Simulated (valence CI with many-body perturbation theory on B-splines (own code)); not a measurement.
## Level structure of Mc XII

Method: relativistic CI+MBPT: four valence electrons over a frozen Dirac-Fock core [Rn] 5f14, radial functions for each j: 7 s, 7 p, 8 d, 6 f, 4 g, 1 h, with the one-electron correlation potential Σ1 (screened to all orders), the two-electron term Σ2, the three-electron term Σ3, Breit, model QED; selected single and double excitations, second order for the rest, scaled by the run's own slope (own B-spline code, finite nucleus).

No measured spectrum was set against this ion. As an estimate, terms of the open shell hold to 2 to 4 % of their energy, and close levels can change places. Excitations out of the core, of the other parity, are not computed and may begin above about 44.4 eV (a cautious bound); beyond it only levels of the ground parity were kept, without lifetimes. The start configuration was taken from a lighter ion of the sequence.

Levels 1 to 45 of 83, with energies above the lowest level, (6d3/2^4) J=0. "Leading %" is the weight of the configuration and term that name the level; weights of strongly mixed levels are sums over their largest components and can fall short. In the jj column 3d3/2^4 stands for four electrons in 3d with j = 3/2. Lifetimes count E1, E2, E3, M1 and M2 decay at the calculated energies, and are blank where another channel may lead or the interval is too uncertain; long ones can be off by a factor of two.

```
No.  Configuration  Term  J  E (eV)  Leading %      g  Lifetime               Leading jj
  1            6d4    3P  0   0.000         58                            6d3/2^4 (97 %)
  2            6d4    5D  1   5.405         61  1.500    459 μs     6d3/2^3 6d5/2 (98 %)
  3            6d4    3F  4   7.239         29  1.081               6d3/2^3 6d5/2 (97 %)
  4            6d4    5D  2   7.240         42  1.243   13.7 ms     6d3/2^3 6d5/2 (89 %)
  5            6d4    3F  3   7.784         28  1.152    487 ms     6d3/2^3 6d5/2 (91 %)
  6            6d4    5D  0  12.144         65           157 μs   6d3/2^2 6d5/2^2 (96 %)
  7            6d4    5D  2  12.249         46  1.233    240 μs   6d3/2^2 6d5/2^2 (91 %)
  8            6d4    3H  4  12.604         40  1.155    445 μs   6d3/2^2 6d5/2^2 (96 %)
  9            6d4    5D  3  12.742         48  1.164    434 μs   6d3/2^2 6d5/2^2 (90 %)
 10            6d4    3H  5  13.463         67  1.086    813 μs   6d3/2^2 6d5/2^2 (99 %)
 11            6d4    3P  1  13.713         44  1.124    399 μs   6d3/2^2 6d5/2^2 (93 %)
 12            6d4    1I  6  13.998         50  1.081    401 ms   6d3/2^2 6d5/2^2 (98 %)
 13            6d4    3F  3  14.397         44  1.088    587 μs   6d3/2^2 6d5/2^2 (95 %)
 14            6d4    3D  2  14.499         31  1.107   1.32 ms   6d3/2^2 6d5/2^2 (95 %)
 15            6d4    3G  4  14.568         55  1.035   1.82 ms   6d3/2^2 6d5/2^2 (97 %)
 16            6d4    3F  2  16.202         49  0.986    268 μs   6d3/2^2 6d5/2^2 (94 %)
 17            6d4    3F  4  16.820         64  1.205    851 μs   6d3/2^2 6d5/2^2 (91 %)
 18            6d4    1D  2  18.242         36  1.162   2.02 ms   6d3/2^2 6d5/2^2 (88 %)
 19            6d4    5D  4  19.477         32  1.154    181 μs     6d3/2 6d5/2^3 (90 %)
 20            6d4    3F  3  19.501         43  1.185    157 μs     6d3/2 6d5/2^3 (95 %)
 21            6d4    3P  0  19.875         61           392 μs   6d3/2^2 6d5/2^2 (66 %)
 22            6d4    3D  1  20.123         55  0.943    125 μs     6d3/2 6d5/2^3 (94 %)
 23            6d4    3G  5  20.395         67  1.146    326 μs     6d3/2 6d5/2^3 (99 %)
 24            6d4    3H  6  20.631         50  1.084    369 μs     6d3/2 6d5/2^3 (98 %)
 25            6d4    3F  2  21.211         49  1.047    191 μs     6d3/2 6d5/2^3 (90 %)
 26            6d4    1F  3  21.600         36  1.091    263 μs     6d3/2 6d5/2^3 (96 %)
 27            6d4    1S  0  22.965         78           367 μs     6d3/2 6d5/2^3 (61 %)
 28            6d4    3P  1  23.263         88  1.428    200 μs     6d3/2 6d5/2^3 (95 %)
 29            6d4    3F  3  23.387         66  1.067    298 μs     6d3/2 6d5/2^3 (98 %)
 30            6d4    1G  4  23.650         66  1.052    234 μs     6d3/2 6d5/2^3 (95 %)
 31            6d4    1D  2  23.994         60  1.130    256 μs     6d3/2 6d5/2^3 (81 %)
 32         6d3 7s    5F  1  24.441         58  0.289   76.8 μs        6d3/2^3 7s (91 %)
 33         6d3 7s    5F  2  25.258         33  1.098   34.7 μs        6d3/2^3 7s (90 %)
 34            6d4    3F  4  27.431         47  1.164    114 μs           6d5/2^4 (95 %)
 35            6d4    1D  2  28.597         37  1.086    113 μs           6d5/2^4 (87 %)
 36         6d3 7s    5F  3  30.076         75  1.231   38.4 μs  6d3/2^2 6d5/2 7s (94 %)
 37         6d3 7s    5F  2  30.382         48  1.266   36.9 μs  6d3/2^2 6d5/2 7s (92 %)
 38         6d3 7s    5P  1  31.048         53  1.849   38.1 μs  6d3/2^2 6d5/2 7s (96 %)
 39         6d3 7s    5F  4  31.466         39  1.164   39.2 μs  6d3/2^2 6d5/2 7s (92 %)
 40         6d3 7s    3G  5  31.916         43  1.171   29.2 μs  6d3/2^2 6d5/2 7s (94 %)
 41            6d4    1S  0  32.025         50          82.1 μs           6d5/2^4 (86 %)
 42         6d3 7s    3F  2  32.040         56  1.039   18.8 μs  6d3/2^2 6d5/2 7s (96 %)
 43         6d3 7s    3G  3  32.667         54  0.912   27.4 μs  6d3/2^2 6d5/2 7s (95 %)
 44         6d3 7s    3H  4  32.829         45  0.966   26.2 μs  6d3/2^2 6d5/2 7s (96 %)
 45         6d3 7s    1P  1  32.862         35  1.108   20.6 μs  6d3/2^2 6d5/2 7s (89 %)
```

The ionisation energy to 6d3 4F_3/2 of the next ion comes out as 182.95 eV. All 83 levels together are meant to be complete up to 44.424 eV.

Timing: the calculation behind this took 12 min on one thread of Intel Xeon at 2.3 GHz. The host was shared, so the time is rough.
